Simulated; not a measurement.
Values are calculated unless marked as measured or tabulated.
Species: the radon ion Rn57+. Configuration: [Ar] 3d10 4s1. Level of theory: Dirac Kohn-Sham, exchange-only PBE, spin-unpolarised, spherical densities, finite nucleus; Fermi nuclear charge, rms radius 5.6915 fm (a radial shooting solver on a logarithmic mesh with Libxc functionals).

Normalised radial functions P(r) = r R(r) (large component), r in bohr:

r            3s1/2    3p3/2   3d3/2
0.0009349   0.4505   0.0085  0.0002
0.001179    0.5264   0.0130  0.0003
0.001499    0.6137   0.0202  0.0005
0.00189     0.7052   0.0309  0.0008
0.002403    0.8039   0.0477  0.0014
0.00303     0.8979   0.0721  0.0025
0.003852    0.9844   0.1096  0.0043
0.004858    1.0447   0.1629  0.0075
0.006176    1.0638   0.2425  0.0133
0.007788    1.0173   0.3507  0.0232
0.009901    0.8738   0.5033  0.0413
0.01249     0.6174   0.6958  0.0719
0.01575     0.2307   0.9312  0.1237
0.02002    -0.2942   1.2032  0.2135
0.02525    -0.8648   1.4533  0.3538
0.03209    -1.3936   1.6208  0.5778
0.04047    -1.6625   1.5868  0.8920
0.05145    -1.4793   1.2255  1.3250
0.06489    -0.7363   0.4905  1.8196
0.08249     0.5197  -0.6042  2.3217
0.104       1.8287  -1.7306  2.6556
0.1322      2.7154  -2.5495  2.6798
0.1668      2.7420  -2.6719  2.3141
0.212       2.0079  -2.0964  1.6271
0.2674      1.0719  -1.2296  0.9081
0.3372      0.3948  -0.5120  0.3751
0.4286      0.0875  -0.1334  0.1005
0.5406      0.0116  -0.0215  0.0172
0.6872      0.0007  -0.0016  0.0014
0.8667      0.0000  -0.0001  0.0001

3s1/2: eigenvalue -7533.3 eV, 2 radial nodes at r = 0.0176, 0.0753 bohr, <r> = 0.159 bohr, 90 % of the charge inside 0.234 bohr. 3p3/2: eigenvalue -6590.5 eV, 1 radial node at r = 0.0727 bohr, <r> = 0.166 bohr, 90 % of the charge inside 0.247 bohr. 3d3/2: eigenvalue -6137.3 eV, 0 radial nodes, <r> = 0.143 bohr, 90 % of the charge inside 0.221 bohr.

Run time: the calculation behind this took 0.06 s (wall time) on one thread (processor not recorded).
